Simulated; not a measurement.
Results of a calculation; reference values are marked as such.
Am, 95 electrons, occupied as [Rn] 5f7 7s2.

Level of theory: scalar-relativistic Kohn-Sham, LDA (Slater exchange, Perdew-Wang correlation), spin-polarised, spherical densities, finite nucleus; open shells are filled with parallel spins first (spin-orbit coupling, left out, can overturn this in heavy ions); Fermi nuclear charge, rms radius 5.9048 fm (a radial shooting solver on a logarithmic mesh with Libxc functionals).

Energy parts (hartree):
total: -30351.4746
kinetic: 36126.7258
electron-nucleus: -77251.2476
Hartree: 11258.7973
exchange-correlation: -485.7500

Orbitals (lengths in bohr, moments of r in powers of bohr; r(90%) holds 90 % of the orbital's charge):
orbital	occ.	eigenvalue (hartree)	<r^4>	r(90%)
1s up	1	-4604.969	1.653e-07	0.0242
1s down	1	-4604.969	1.653e-07	0.0242
2s up	1	-871.8224	0.00002227	0.0855
2s down	1	-871.8209	0.00002227	0.0855
2p up	3	-716.7754	0.00002090	0.0840
2p down	3	-716.7741	0.00002090	0.0840
3s up	1	-222.3617	0.0007840	0.207
3s down	1	-222.3361	0.0007839	0.207
3p up	3	-179.6362	0.0009562	0.218
3p down	3	-179.6097	0.0009561	0.218
3d up	5	-144.1942	0.0007410	0.206
3d down	5	-144.1728	0.0007408	0.206
4s up	1	-57.63571	0.01559	0.435
4s down	1	-57.61663	0.01559	0.435
4p up	3	-43.68630	0.02197	0.475
4p down	3	-43.66862	0.02196	0.475
4d up	5	-30.23132	0.02732	0.503
4d down	5	-30.21192	0.02728	0.503
4f up	7	-16.19432	0.02984	0.515
4f down	7	-16.16716	0.02972	0.515
5s up	1	-12.96929	0.2695	0.884
5s down	1	-12.88339	0.2671	0.882
5p up	3	-8.57840	0.4497	1.01
5p down	3	-8.47010	0.4449	1.00
5d up	5	-4.12184	0.9053	1.20
5d down	5	-3.99288	0.8984	1.20
5f up	7	-0.13877	13.98	2.20
5f down	0	-0.01571	53.76	2.57
6s up	1	-1.91312	6.580	1.97
6s down	1	-1.78596	6.905	1.99
6p up	3	-0.87927	17.62	2.52
6p down	3	-0.78327	19.75	2.59
7s up	1	-0.15524	505.7	5.86
7s down	1	-0.13901	613.0	6.15

The highest occupied level is 5f up at -3.776 eV. Spin moment in Bohr magnetons: 7. Summed over all electrons, <r^2> = 95.23 bohr^2, which gives a Langevin (diamagnetic) susceptibility term of -75.4 x 10^-6 cm^3/mol. The electron density at the nucleus is 8.713e+06 e/bohr^3 (large components only). The spin density at the nucleus is 1.17 e/bohr^3 (1s 0.08, 2s -3.40, 3s -15.25, 4s 11.29, 5s -65.16, 6s 50.67, 7s 22.94). The density falls to 0.001 e/bohr^3 at r = 5.17 bohr.

Cost: the calculation behind this needed 3.6 s on one thread (processor not recorded).
